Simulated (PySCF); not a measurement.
Two species compared at the same levels of theory.

First species: C3H5ClOSi.
SMILES: `O=C([SiH3])/C=C\Cl`

Second species: C₃H₅ClOSi.
Numbering: `[O:1]=[C:2]([Cl:3])/[CH:4]=[CH:5]/[SiH3:6]` (hydrogens: H7 on C4; H8 on C5; H9, H10, H11 on Si6)

Geometry (GFN2-xTB, Å), atoms numbered from 1 in this order:
```
atom  x, y, z in Å
O1     2.6702   -0.7821   -0.6776
C2     2.1903    0.0973   -0.0371
Cl3    3.2517    1.2871    0.7521
C4     0.7825    0.3727    0.2203
C5    -0.1721   -0.4127   -0.2845
Si6   -2.0260   -0.1707   -0.0271
H7     0.5589    1.2324    0.8328
H8     0.1562   -1.2528   -0.8859
H9    -2.5363   -1.3789    0.6208
H10   -2.6286    0.0020   -1.3486
H11   -2.2414    1.0084    0.8090
```

Levels: PBE0/def2-SVPD for dipole moment, HOMO energy, LUMO energy, HOMO–LUMO gap, static isotropic polarisability and electronic spatial extent ⟨r²⟩ about the centre of nuclear charge; TDDFT PBE0/def2-SVPD for lowest singlet excitation; TDA PBE0/def2-SVPD for lowest triplet excitation (Tamm–Dancoff); GFN2-xTB for rotational constant A and rotational constant C. Geometries: GFN2-xTB. Each structure is a single optimised conformer of the isolated species, non-relativistic unless stated. Electronic properties by PySCF.

Dipoles, sizes and rotational constants follow the conformer. The torsions of the flexible species, by atom-mapped SMILES:
- `[O:1]=[C:2]([SiH3:3])/[CH:4]=[CH:5]\[Cl:6]`: O1–C2–C4–C5 179°
- `[O:1]=[C:2]([Cl:3])/[CH:4]=[CH:5]/[SiH3:6]`: O1–C2–C4–C5 0°

```json
{"property": "dipole moment", "column X": "2.91 D", "column Y": "3.36 D"}
{"property": "HOMO energy", "column X": "-7.19 eV", "column Y": "-8.66 eV"}
{"property": "LUMO energy", "column X": "-2.36 eV", "column Y": "-2.67 eV"}
{"property": "HOMO–LUMO gap", "column X": "4.83 eV", "column Y": "5.99 eV"}
{"property": "lowest singlet excitation", "column X": "2.90 eV", "column Y": "4.21 eV"}
{"property": "lowest triplet excitation (Tamm–Dancoff)", "column X": "2.30 eV", "column Y": "3.47 eV"}
{"property": "static isotropic polarisability", "column X": "81.1 au", "column Y": "85.5 au"}
{"property": "electronic spatial extent ⟨r²⟩ about the centre of nuclear charge", "column X": "940 bohr²", "column Y": "1354 bohr²"}
{"property": "rotational constant A", "column X": "3.506 GHz", "column Y": "6.538 GHz"}
{"property": "rotational constant C", "column X": "1.177 GHz", "column Y": "0.778 GHz"}
```

Problem. Which column belongs to which species?

Solution. Column X is the first species and column Y the second. The first has 11 atoms and 62 electrons, the second 11 and 62.

Problem. How does each property change from the first species to the second?

Solution. dipole moment +0.45 D; HOMO energy -1.47 eV; LUMO energy -0.31 eV; HOMO–LUMO gap +1.16 eV; lowest singlet excitation +1.31 eV; lowest triplet excitation (Tamm–Dancoff) +1.17 eV; static isotropic polarisability +4.4 au; electronic spatial extent ⟨r²⟩ about the centre of nuclear charge +414 bohr²; rotational constant A +3.032 GHz; rotational constant C -0.399 GHz.

On the first: 1 of the 8 computed singlets lies in the visible range (750 to 380 nm, 1.65 to 3.26 eV), with an oscillator strength of 0.001.

On the second: No computed singlet falls in the visible range (750 to 380 nm, 1.65 to 3.26 eV); S1 lies 0.95 eV above its blue end. The dipole matches unit charges of opposite sign 0.70 Å apart (1 e·Å = 4.8032 D).

Cost: of two timed runs behind this (TDDFT PBE0/def2-SVPD; inputs of 11 atoms), the shorter took 44 s of wall time and the longer 48 s, on one thread of Intel Xeon at 2.5 GHz (where recorded). Some hosts were shared, so the times are rough.
